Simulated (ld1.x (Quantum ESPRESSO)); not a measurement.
Pseudopotential generation for bromine: TM, PW91, scalar-relativistic.

Br (Z = 35), norm-conserving Troullier–Martins (Kleinman–Bylander form), made with ld1.x (Quantum ESPRESSO) 7.5 (PW91, scalar-relativistic). Core [Ar], reference 3d10 4s2 4p5. Waves: 4p (bound): rc 1.40 bohr; 3d (bound): rc 0.65 bohr; 4s (bound): rc 1.35 bohr. Local part: the s channel. Core correction: Bessel-smoothed model core, default radius (core density twice the valence density).

**Question.** Does the generator finish with these settings?

**Answer.** Yes, a potential is produced and its reference levels are reproduced.

**Question.** Does the potential have ghost states?

**Answer.** Ghost state, extra bound levels that the all-electron valence spectrum of the same l lacks: p at -691.5 eV. A true bound ghost makes a file unfit for plane-wave use.

**Question.** Tests: 3d10 4s2 4p4; 3d10 4s2 4p3; 3d10 4s2 4p2; 3d10 4s1 4p6; 3d10 4s2 4p5.3; 3d10 4s1 4p5; 3d10 4s2 4p1. Which has the largest error in its energy relative to the reference configuration, and how large is it?

**Answer.** 3d10 4s2 4p2, with -13 meV (all-electron minus pseudo) on +69.52 eV.

Timing: the calculation behind this took 1.1 s of wall time on one thread (processor not recorded).
